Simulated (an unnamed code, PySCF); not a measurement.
BP86/def2-SVP against CCSD(T) for [CH2N]−. Each level is taken at its own relaxed geometries (PySCF for BP86/def2-SVP; the unnamed code for the rest; where no basis is named, def2-TZVPD; correlated levels with the program's default frozen cores; DFT functionals carry a dispersion term only where D3 is named; B3LYP without a tag has the VWN-RPA local term).

The structure compared is the lowest at CCSD(T) among those that both levels reach and that pass the checks made (modes over 15 cm⁻¹, clear bonding, no singlet with degenerate open orbitals and, where defined, T1 under 0.022 for singlets or 0.03 for open shells and <S²> within 0.1 of the pure value). Its geometry at BP86/def2-SVP:

```xyz
4

C      0.0577    -0.0117     0.0011
N      1.2737    -0.2593     0.0255
H     -0.8545    -0.7920    -0.0223
H     -0.4771     1.0637    -0.0046
```
Charge -1, spin multiplicity 1.

```json
[
 {"quantity": "mean C–H bond of the singlet (Å)", "BP86/def2-SVP": "1.201", "B3LYP/6-31G*": "1.167", "HF/6-31G*": "1.134", "HF/STO-3G": "1.118", "r2SCANh": "1.154", "CAM-B3LYP": "1.145", "MP2": "1.146", "CCSD(T)": "…"},
 {"quantity": "mean N–C bond of the singlet (Å)", "BP86/def2-SVP": "1.241", "B3LYP/6-31G*": "1.240", "HF/6-31G*": "1.231", "HF/STO-3G": "1.251", "r2SCANh": "1.233", "CAM-B3LYP": "1.233", "MP2": "1.246", "CCSD(T)": "…"},
 {"quantity": "highest mode of the singlet (cm⁻¹)", "BP86/def2-SVP": "2221", "B3LYP/6-31G*": "2399", "HF/6-31G*": "2728", "HF/STO-3G": "3184", "r2SCANh": "2457", "CAM-B3LYP": "2523", "MP2": "2523", "CCSD(T)": "…"},
 {"quantity": "harmonic zero-point energy of the singlet (kcal/mol)", "BP86/def2-SVP": "13.21", "B3LYP/6-31G*": "14.26", "HF/6-31G*": "15.94", "HF/STO-3G": "18.31", "r2SCANh": "14.15", "CAM-B3LYP": "14.51", "MP2": "14.46", "CCSD(T)": "…"}
]
```

Estimate the withheld CCSD(T) values from the levels shown.


- mean C–H bond of the singlet (Å), CCSD(T): 1.148
- mean N–C bond of the singlet (Å), CCSD(T): 1.252
- highest mode of the singlet (cm⁻¹), CCSD(T): 2496
- harmonic zero-point energy of the singlet (kcal/mol), CCSD(T): 14.22

BP86/def2-SVP − CCSD(T): mean C–H bond of the singlet (Å) +0.053; mean N–C bond of the singlet (Å) -0.011; highest mode of the singlet (cm⁻¹) -275; harmonic zero-point energy of the singlet (kcal/mol) -1.01.

Singlets are restricted at BP86/def2-SVP, MP2, CCSD(T). Singlets are unrestricted at B3LYP/6-31G*, HF/6-31G*, HF/STO-3G, r2SCANh, CAM-B3LYP. CCSD(T) started from a stationary point reached with r2SCANh/def2-TZVPD; MP2 started from a stationary point reached with r2SCANh/def2-TZVPD. Only some starts were tried; other isomers or loose complexes may lie lower. Multiplicity 3 is left out (unconverged or unlike at the two levels, or too high above the lowest end found). Modes are matched by rank, not by symmetry. 

CCSD(T) is a level with limits of its own, so these are differences from it and not errors. Differences are taken before rounding.
Bonds are judged by distance (1.2 times the sum of covalent radii, 1.32 for bridging hydrogen, 1.5 where pieces are held stiffly; atoms across a flat four-ring of two O, N, S or halogen bridges, and doubly bridged s-block atoms, are not joined).
